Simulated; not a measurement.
## Nudged elastic band run: ClFGeH$_{4}$

Input file:

```yaml
crystal:
  periodic: [false, false, false]
  atoms:
    - { symbol: Ge, position_ang: [0.221523, 0.0, -0.162398] }
    - { symbol: F, position_ang: [0.042451, 0.0, 1.620169] }
    - { symbol: H, position_ang: [1.752701, 0.0, -0.380805] }
    - { symbol: H, position_ang: [-0.454086, 1.294806, -0.662463] }
    - { symbol: H, position_ang: [-0.454086, -1.294806, -0.662463] }
    - { symbol: Cl, position_ang: [-2.982638, 0.0, 1.542544] }
    - { symbol: H, position_ang: [-1.715263, 0.0, 1.896415] }
basis:
  gaussian: { orbitals: def2-SVP }
hamiltonian:
  xc: pbe
  dispersion: d4
neb:
  order_check: false
  images: 5
  f_tol: 0.05
  max_iterations: 60
  initial_path: linear
  final_atoms:
    - { symbol: Ge, position_ang: [-0.40689068, -0.00011278, -0.5255025] }
    - { symbol: F, position_ang: [0.05146688, -0.00156003, 2.84232628] }
    - { symbol: H, position_ang: [0.78628023, 0.00020777, 0.44560053] }
    - { symbol: H, position_ang: [-0.50506781, 1.27946206, -1.38619196] }
    - { symbol: H, position_ang: [-0.5040247, -1.27949378, -1.38660181] }
    - { symbol: Cl, position_ang: [-2.20772653, -0.0007333, 0.76045614] }
    - { symbol: H, position_ang: [-0.8034354, 0.00223006, 2.44091232] }
```

Command:

```bash
$ dft run input.yaml --threads 2 --pin off --max-ram 3072MiB --backend cpu --events-out ev --progress --plain --runs-dir out
```

Output, in part (warnings, iteration lines, the closing report on the highest movable image, with atoms numbered from 0):

```
NEB end point (image 0): max|allowed force component| = 7.120e-3 eV/Å (the criterion of neb.relax_end_points is 1.000e-2)
NEB end point (image 6): max|allowed force component| = 1.362e-2 eV/Å (the criterion of neb.relax_end_points is 1.000e-2)
NEB iter   1: max|band force component| = 3.974e0 eV/Å  barrier→ = 2.0032 eV  barrier← = 2.0140 eV  Δτ_max = 0.2000 Å  (173 SCF iters)
NEB iter   2: max|band force component| = 2.268e0 eV/Å  barrier→ = 1.3109 eV  barrier← = 1.3216 eV  Δτ_max = 0.1958 Å  (144 SCF iters)
NEB iter   3: max|band force component| = 1.553e0 eV/Å  barrier→ = 0.9287 eV  barrier← = 0.9394 eV  Δτ_max = 0.1240 Å  (141 SCF iters)
NEB iter   4: max|band force component| = 6.592e-1 eV/Å  barrier→ = 0.8190 eV  barrier← = 0.8298 eV  Δτ_max = 0.0423 Å  (124 SCF iters)
NEB iter   5: max|band force component| = 3.266e-1 eV/Å  barrier→ = 0.7746 eV  barrier← = 0.7853 eV  CI = image 3  Δτ_max = 0.1053 Å  (125 SCF iters)
NEB iter   6: max|band force component| = 3.701e-1 eV/Å  barrier→ = 0.7806 eV  barrier← = 0.7914 eV  CI = image 3  Δτ_max = 0.0328 Å  (126 SCF iters)
NEB iter   7: max|band force component| = 1.474e-1 eV/Å  barrier→ = 0.7784 eV  barrier← = 0.7891 eV  CI = image 3  Δτ_max = 0.0077 Å  (125 SCF iters)
NEB iter   8: max|band force component| = 6.181e-2 eV/Å  barrier→ = 0.7773 eV  barrier← = 0.7880 eV  CI = image 3  Δτ_max = 0.0061 Å  (126 SCF iters)
NEB iter   9: max|band force component| = 8.972e-3 eV/Å  barrier→ = 0.7770 eV  barrier← = 0.7877 eV  CI = image 3  Δτ_max = 0.0000 Å  (234 SCF iters)
Total energy: -71793.20512312 eV, -2638.3516250924 hartree
Atom 0 at    -0.283522     0.000079    -0.191530 Å, force     0.003060     0.000010    -0.002758 eV/Å
Atom 1 at     0.204917    -0.000428     1.866278 Å, force     0.004788    -0.000026     0.004334 eV/Å
Atom 2 at     1.272110     0.000436    -0.273257 Å, force     0.000890     0.000009    -0.000727 eV/Å
Atom 3 at    -0.797473     1.325354    -0.794370 Å, force    -0.000404     0.000038    -0.000991 eV/Å
Atom 4 at    -0.797055    -1.325557    -0.793893 Å, force    -0.000385    -0.000048    -0.000975 eV/Å
Atom 5 at    -2.341897     0.000349     1.323445 Å, force    -0.008562     0.000018     0.001812 eV/Å
Atom 6 at    -0.846478    -0.000233     2.054326 Å, force     0.000612    -0.000000    -0.000694 eV/Å
Dipole moment:     0.265863    -0.000057    -0.280727 e Å
```

The forces met the threshold. Another band between the same ends (5 images) ends at a top of the same energy, where a vibrational analysis finds 2 clearly imaginary modes. The orbitals stay closed-shell, which can raise the energy where a bond breaks towards radicals; this wasn't checked here.

Final band (atoms are numbered from 1 in the order of the input):

| image | path coordinate (Å) | energy (eV) | Ge1–F2 (Å) | Cl6–H7 (Å) | Ge1–Cl6 (Å) |
| --- | --- | --- | --- | --- | --- |
| 0 | 0.00 | 0.00 | 1.79 | 1.32 | 3.63 |
| 1 | 0.45 | 0.08 | 1.81 | 1.33 | 3.20 |
| 2 | 0.90 | 0.46 | 1.90 | 1.42 | 2.83 |
| 3 | 1.35 | 0.78 | 2.11 | 1.66 | 2.56 |
| 4 | 1.89 | 0.52 | 2.52 | 1.87 | 2.34 |
| 5 | 2.43 | 0.14 | 2.96 | 2.00 | 2.24 |
| 6 | 2.96 | -0.01 | 3.40 | 2.19 | 2.21 |

The run took 54 s on 2 threads of Arm Neoverse V1 (shared host), peak memory 0.12 GiB.
